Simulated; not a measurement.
Species: Pt2+. Configuration: [Xe] 4f14 5d8.

All-electron calculation, scalar-relativistic Kohn-Sham, AM05, spin-polarised, spherical densities, finite nucleus; open shells are filled with parallel spins first (spin-orbit coupling, left out, can overturn this in heavy ions); Fermi nuclear charge, rms radius 5.427 fm. Program: a radial shooting solver on a logarithmic mesh with Libxc functionals.

Energy parts (hartree):
| part | energy |
|---|---|
| total | -18398.7766 |
| kinetic | 20504.7437 |
| electron-nucleus | -45662.6241 |
| Hartree | 7102.8204 |
| exchange-correlation | -343.7167 |

Orbitals (lengths in bohr, moments of r in powers of bohr; r(max) is where P^2 peaks; r(90%) holds 90 % of the orbital's charge):
[
 {"orbital": "1s up", "occ.": "1", "eigenvalue (hartree)": "-2879.603", "r(max)": "0.01063", "<r^4>": "4.529e-07", "r(90%)": "0.0313"},
 {"orbital": "1s down", "occ.": "1", "eigenvalue (hartree)": "-2879.603", "r(max)": "0.01063", "<r^4>": "4.529e-07", "r(90%)": "0.0313"},
 {"orbital": "2s up", "occ.": "1", "eigenvalue (hartree)": "-506.5996", "r(max)": "0.06127", "<r^4>": "0.00006672", "r(90%)": "0.112"},
 {"orbital": "2s down", "occ.": "1", "eigenvalue (hartree)": "-506.5947", "r(max)": "0.06127", "<r^4>": "0.00006672", "r(90%)": "0.112"},
 {"orbital": "2p up", "occ.": "3", "eigenvalue (hartree)": "-439.4186", "r(max)": "0.05060", "<r^4>": "0.00005370", "r(90%)": "0.106"},
 {"orbital": "2p down", "occ.": "3", "eigenvalue (hartree)": "-439.4145", "r(max)": "0.05060", "<r^4>": "0.00005370", "r(90%)": "0.106"},
 {"orbital": "3s up", "occ.": "1", "eigenvalue (hartree)": "-119.5733", "r(max)": "0.1727", "<r^4>": "0.002421", "r(90%)": "0.275"},
 {"orbital": "3s down", "occ.": "1", "eigenvalue (hartree)": "-119.5709", "r(max)": "0.1727", "<r^4>": "0.002421", "r(90%)": "0.275"},
 {"orbital": "3p up", "occ.": "3", "eigenvalue (hartree)": "-100.0007", "r(max)": "0.1718", "<r^4>": "0.002646", "r(90%)": "0.282"},
 {"orbital": "3p down", "occ.": "3", "eigenvalue (hartree)": "-99.99815", "r(max)": "0.1718", "<r^4>": "0.002646", "r(90%)": "0.282"},
 {"orbital": "3d up", "occ.": "5", "eigenvalue (hartree)": "-78.71438", "r(max)": "0.1398", "<r^4>": "0.002034", "r(90%)": "0.264"},
 {"orbital": "3d down", "occ.": "5", "eigenvalue (hartree)": "-78.71059", "r(max)": "0.1398", "<r^4>": "0.002034", "r(90%)": "0.264"},
 {"orbital": "4s up", "occ.": "1", "eigenvalue (hartree)": "-26.27466", "r(max)": "0.3900", "<r^4>": "0.05482", "r(90%)": "0.596"},
 {"orbital": "4s down", "occ.": "1", "eigenvalue (hartree)": "-26.26979", "r(max)": "0.3900", "<r^4>": "0.05481", "r(90%)": "0.596"},
 {"orbital": "4p up", "occ.": "3", "eigenvalue (hartree)": "-19.85133", "r(max)": "0.4102", "<r^4>": "0.07325", "r(90%)": "0.642"},
 {"orbital": "4p down", "occ.": "3", "eigenvalue (hartree)": "-19.84656", "r(max)": "0.4102", "<r^4>": "0.07321", "r(90%)": "0.642"},
 {"orbital": "4d up", "occ.": "5", "eigenvalue (hartree)": "-12.04023", "r(max)": "0.4182", "<r^4>": "0.1026", "r(90%)": "0.700"},
 {"orbital": "4d down", "occ.": "5", "eigenvalue (hartree)": "-12.03457", "r(max)": "0.4182", "<r^4>": "0.1024", "r(90%)": "0.699"},
 {"orbital": "4f up", "occ.": "7", "eigenvalue (hartree)": "-3.35535", "r(max)": "0.3845", "<r^4>": "0.2224", "r(90%)": "0.834"},
 {"orbital": "4f down", "occ.": "7", "eigenvalue (hartree)": "-3.34694", "r(max)": "0.3844", "<r^4>": "0.2196", "r(90%)": "0.832"},
 {"orbital": "5s up", "occ.": "1", "eigenvalue (hartree)": "-4.52736", "r(max)": "0.8691", "<r^4>": "1.507", "r(90%)": "1.36"},
 {"orbital": "5s down", "occ.": "1", "eigenvalue (hartree)": "-4.49300", "r(max)": "0.8678", "<r^4>": "1.494", "r(90%)": "1.36"},
 {"orbital": "5p up", "occ.": "3", "eigenvalue (hartree)": "-2.84411", "r(max)": "0.9776", "<r^4>": "2.842", "r(90%)": "1.60"},
 {"orbital": "5p down", "occ.": "3", "eigenvalue (hartree)": "-2.80200", "r(max)": "0.9756", "<r^4>": "2.820", "r(90%)": "1.60"},
 {"orbital": "5d up", "occ.": "5", "eigenvalue (hartree)": "-0.97342", "r(max)": "1.247", "<r^4>": "13.81", "r(90%)": "2.38"},
 {"orbital": "5d down", "occ.": "3", "eigenvalue (hartree)": "-0.92573", "r(max)": "1.244", "<r^4>": "14.51", "r(90%)": "2.40"}
]

The highest occupied level is 5d down at -25.190 eV. The density falls to 0.001 e/bohr^3 at r = 3.55 bohr. Summed over all electrons, <r^2> = 42.33 bohr^2, which gives a Langevin (diamagnetic) susceptibility term of -33.5 x 10^-6 cm^3/mol. For comparison, the ionisation energy in NIST's Atomic Spectra Database is 29 eV (theoretical). In exact Kohn-Sham theory the highest level is minus the ionisation energy, but local and semilocal functionals leave it too shallow, through self-interaction and a potential that decays too fast; potentials with the right tail come closer.

Timing: the run behind this took 0.28 s of wall time on one thread of Arm Neoverse V2. The host was shared, so the time is rough.
